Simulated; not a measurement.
Here is a job for the program: the cation H3S+ with one S–H bond stretched to 1.5 times its length.
Input:
```yaml
crystal:
  periodic: [false, false, false]
  atoms:
    - {symbol: S, position_ang: [0.10558214, -0.00190789, 0.04613646]}
    - {symbol: H, position_ang: [-0.53012342, 1.49653568, -1.17155778]}
    - {symbol: H, position_ang: [-0.35082551, -0.98045104, -0.77282250]}
    - {symbol: H, position_ang: [-1.02026722, 0.01392277, 0.80029891]}
basis:
  gaussian:
    orbitals: def2-SVP
hamiltonian:
  xc: pbe
total_charge: 1
scf: {lower_state_search: off}
magnetization: {spin_polarized: true}
```

Give the number of basis functions at the level PBE/def2-SVP.

33

What total energy does PBE/def2-SVP give?

-399.2950 Eh, for the spin-paired state (S² = 0) at this stretched geometry. Whether a lower, spin-broken state exists was not checked.
